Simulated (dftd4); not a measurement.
C$_{6}$H$_{5}$CuO, charge +1, doublet, at the geometry of the source list (the multiplicity is a formal guess); dftd4 with D4 for tpssh.

The dftd4 input:
```
$ dftd4 mol.xyz --func tpssh --charge 1 --json dftd4.json --noedisp --property

# file mol.xyz
13

Cu     0.52210000     0.22760000     0.87150000
C     -1.36000000    -0.37300000     0.03070000
C     -0.37400000    -1.32420000    -0.31370000
C      0.61420000    -0.67010000    -1.08020000
C      0.23970000     0.68570000    -1.21030000
C     -0.97990000     0.86930000    -0.52410000
H     -2.27850000    -0.57650000     0.55420000
H     -0.41180000    -2.37850000    -0.09940000
H      1.46170000    -1.13940000    -1.54970000
H      0.75220000     1.42950000    -1.79600000
H     -1.55940000     1.77620000    -0.49780000
O      1.97340000     0.86150000     3.28510000
C      1.40040000     0.61180000     2.32980000
```

Q: What does dftd4 print? Leave out banner, timings and long lists.

A: 
```
                    ____  _____ _____     ____  _  _
      -------------|  _ \|  ___|_   _|---|  _ \| || |------------
     |             | | | | |_    | | ___ | | | | || |_           |
     |             | |_| |  _|   | ||___|| |_| |__   _|          |
     |             |____/|_|     |_|     |____/   |_|            |
     |             ===================================           |
     |            E. Caldeweyher, S. Ehlert & S. Grimme          |
     |          Mulliken Center for Theoretical Chemistry        |
     |                    University of Bonn                     |
      -----------------------------------------------------------

Rational (Becke-Johnson) damping: tpssh-D4-ATM
---------------------
  s6         1.0000
  s8         1.8590
  s9         1.0000
  a1         0.4429
  a2         4.6023
 alp        16.0000
--------------------

Atomic data, radii in Ångström:
------------------------------------------------------
   Z          R(cov)      r4/r2   hardness         EN
------------------------------------------------------
  29 Cu       1.3467     2.7654     0.2686     1.9000
   6 C        1.0000     1.6431     0.4220     2.5500
   1 H        0.4267     1.0622     0.4726     2.2000
   8 O        0.8400     1.3725     0.5869     3.4400
------------------------------------------------------

Atomic reference systems (in atomic units):
----------------------------------------------------------------------------
   Z        #      CN     q+Z       C6(AA)   #      CN     q+Z       C6(AA)
----------------------------------------------------------------------------
  29 Cu     1  0.0000 29.0000     346.9233   2  0.8982 29.0545     169.8014
   6 C      1  0.0000  6.0000      49.3833   2  0.9189  5.8288      52.1688
            3  1.9079  5.8579      35.6972   4  2.8312  5.7775      35.8445
            5  3.7487  5.7435      28.6317   6  2.9183  5.8956      32.2504
            7  0.8556  6.2103      25.6194
   1 H      1  0.0000  1.0000       7.6362   2  0.8942  1.0000       3.0374
   8 O      1  0.0000  8.0000      15.5711   2  0.8042  7.6453      20.8489
            3  1.6112  7.4012      24.8631   4  0.9798  8.0000      14.9880
----------------------------------------------------------------------------

Atomic properties (in atomic units):
----------------------------------------------------------------------------
     #    Z              CN          q      C6(AA)        C8(AA)   alpha(0)
----------------------------------------------------------------------------
     1   29 Cu       4.5024     0.2929    165.3957    13551.0337    28.6945
     2    6 C        3.7397    -0.0364     23.8286      689.1653     7.0479
     3    6 C        3.7378    -0.0364     23.8328      689.2866     7.0490
     4    6 C        3.7363    -0.0363     23.8333      689.2997     7.0495
     5    6 C        3.7363    -0.0363     23.8334      689.3030     7.0496
     6    6 C        3.7379    -0.0364     23.8328      689.2849     7.0490
     7    1 H        0.9259     0.1828      1.1900       14.3855     1.7059
     8    1 H        0.9260     0.1828      1.1898       14.3825     1.7057
     9    1 H        0.9260     0.1828      1.1897       14.3821     1.7057
    10    1 H        0.9260     0.1828      1.1898       14.3823     1.7057
    11    1 H        0.9260     0.1828      1.1898       14.3829     1.7057
    12    8 O        0.8559    -0.1775     17.6445      356.0755     5.6363
    13    6 C        1.7410     0.1523     28.0797      812.1129     8.5616
----------------------------------------------------------------------------

Molecular properties (in atomic units):
----------------------------------------
 molecular C6                2665.0605
 molecular C8               95874.9244
----------------------------------------

Dispersion energy:      -1.4853543657403E-02 Eh

[Info] JSON dump of results written to 'dftd4.json'
```
